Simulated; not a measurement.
Two structures of C₂H₈GaN, singlet, reached by relaxing down either side of one saddle point (PBE0-D4/def2-TZVP). Energies are electronic, without zero-point energy. Basis: def2-TZVPP and def2-QZVPP; cores frozen in the correlated methods. Filled d shells of the heavier atoms are correlated. The def2 sets are not built for correlating such inner shells, so the correlated values are less sure here. Extrapolation: Hartree–Fock as exp(−7.88 √X), correlation as X^−2.97. First:

```
atom    x (Å)    y (Å)    z (Å)
 Ga1  -0.0393  -0.1270   0.0383
  C2   0.6955   1.0434   1.4376
  N3  -0.5376  -1.8073   0.5432
  H4  -0.4597  -2.1626   1.4809
  C5  -0.2837   0.3460  -1.8550
  H6   1.7233   1.3283   1.1984
  H7   0.1154   1.9666   1.5128
  H8   0.6941   0.5564   2.4141
  H9  -0.9235  -2.4949  -0.0812
 H10  -0.9444   1.2112  -1.9529
 H11  -0.7121  -0.4790  -2.4264
 H12   0.6721   0.6187  -2.3095
```

Second:

Ga1  (-0.604, -1.128, -0.829)
C2  (0.677, 0.795, 1.703)
N3  (-0.752, -2.281, 0.415)
H4  (0.311, -0.230, 1.785)
C5  (-0.273, 0.429, -1.920)
H6  (1.527, 0.837, 1.020)
H7  (-0.118, 1.450, 1.342)
H8  (0.997, 1.140, 2.686)
H9  (-1.137, -3.194, 0.196)
H10  (-0.871, 1.269, -1.565)
H11  (-0.541, 0.217, -2.956)
H12  (0.783, 0.697, -1.876)
(Å)

**Question.** Which bonds change from the first to the second?

**Answer.** C₂H₈GaN ([CH3][Ga]([CH3])[NH2]) → CH₄GaN ([CH3][Ga][NH]) + CH₄; bonds formed: C2–H4; bonds broken: Ga1–C2, N3–H4.

**Question.** Give the saddle point's structure and its height above each. (Judge from chemistry; the value comes from the calculation.)

**Answer.** The calculation gives: 317.9 kJ/mol above the first and 118.8 kJ/mol above the second (CCSD(T) at an estimated basis limit (MP2 extrapolated from triple and quadruple zeta, plus CCSD(T) − MP2 in triple zeta)).
Ga1  (-0.300, -0.575, -0.391)
C2  (0.518, 0.532, 1.427)
N3  (-0.508, -1.849, 0.798)
H4  (0.046, -0.740, 1.434)
C5  (-0.239, 0.547, -1.977)
H6  (1.494, 0.776, 0.996)
H7  (-0.148, 1.396, 1.338)
H8  (0.691, 0.403, 2.502)
H9  (-0.877, -2.789, 0.713)
H10  (-0.871, 1.425, -1.835)
H11  (-0.591, -0.005, -2.850)
H12  (0.785, 0.879, -2.156)
(Å)

The T1 diagnostic stays at or below 0.020.

Labels in which every atom is bracketed show which atoms are joined, not bond orders.

For scale, one of the runs: CCSD(T)/def2-TZVPP, 253 basis functions, launched by `dft run in.yaml --threads 8 --pin off --events-out ev --progress --plain --max-ram 19148MiB`. The run took 85 s on 8 CPU threads of an AMD EPYC 7R43 (shared host), with 5.7 GiB of host memory at its peak.
